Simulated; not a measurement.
Candidate structures and what became of them. Cl3Cu3. Multiplicity 1 throughout.

Calculation: PBE0-D3(BJ)/def2-TZVP, restricted.

```json
[
 {"": "A", "start": "linear chain, atoms in the order Cu-Cl-Cu-Cl-Cu-Cl", "first stationary point": "saddle of order 4 (C∞v; mode on Cl)", "final structure": "planar, 9 bonds (3 Cl with 2 neighbours, 3 Cu with 4 neighbours)", "point group": "D3h", "ΔE (kcal/mol)": "0.0"},
 {"": "B", "start": "zigzag chain, atoms in the order Cu-Cl-Cu-Cl-Cu-Cl", "first stationary point": "minimum", "final structure": "planar, 9 bonds (3 Cl with 2 neighbours, 3 Cu with 4 neighbours)", "point group": "D3h", "ΔE (kcal/mol)": "0.0"},
 {"": "C", "start": "pentagonal pyramid, atoms in the order Cu-Cl-Cu-Cl-Cu-Cl", "first stationary point": "minimum", "final structure": "planar, 9 bonds (3 Cl with 2 neighbours, 3 Cu with 4 neighbours)", "point group": "D3h", "ΔE (kcal/mol)": "0.0"},
 {"": "D", "start": "trigonal prism, atoms in the order Cu-Cl-Cu-Cl-Cu-Cl", "first stationary point": "minimum", "final structure": "planar, 9 bonds (3 Cl with 2 neighbours, 3 Cu with 4 neighbours)", "point group": "D3h", "ΔE (kcal/mol)": "0.0"},
 {"": "E", "start": "ladder, atoms in the order Cu-Cl-Cu-Cl-Cu-Cl", "first stationary point": "minimum", "final structure": "planar, 9 bonds (3 Cl with 2 neighbours, 3 Cu with 4 neighbours)", "point group": "D3h", "ΔE (kcal/mol)": "0.0"},
 {"": "F", "start": "planar triangle, atoms in the order Cu-Cl-Cu-Cl-Cu-Cl", "first stationary point": "minimum", "final structure": "planar, 9 bonds (3 Cl with 2 neighbours, 3 Cu with 4 neighbours)", "point group": "D3h", "ΔE (kcal/mol)": "0.0"},
 {"": "G", "start": "octahedron, atoms in the order Cu-Cl-Cu-Cl-Cu-Cl", "first stationary point": "first-order saddle (C2v; mode on Cl/Cu)", "final structure": "planar, 9 bonds (3 Cl with 2 neighbours, 3 Cu with 4 neighbours)", "point group": "D3h", "ΔE (kcal/mol)": "0.0"},
 {"": "H", "start": "planar ring, atoms in the order Cu-Cl-Cu-Cl-Cu-Cl", "first stationary point": "minimum", "final structure": "planar, 9 bonds (3 Cl with 2 neighbours, 3 Cu with 4 neighbours)", "point group": "D3h", "ΔE (kcal/mol)": "0.0"}
]
```

A symmetric start tends to keep its symmetry and may stop on a saddle point; such points were followed down their imaginary modes. ΔE is the electronic energy of the final structure above the lowest one found. Bonds are judged by distance (1.2 times the sum of covalent radii, 1.32 for bridging hydrogen, 1.5 where pieces are held stiffly; atoms across a flat four-ring of two O, N, S or halogen bridges, and doubly bridged s-block atoms, are not joined). An optimiser finds the nearest stationary point, so a lower structure may exist.
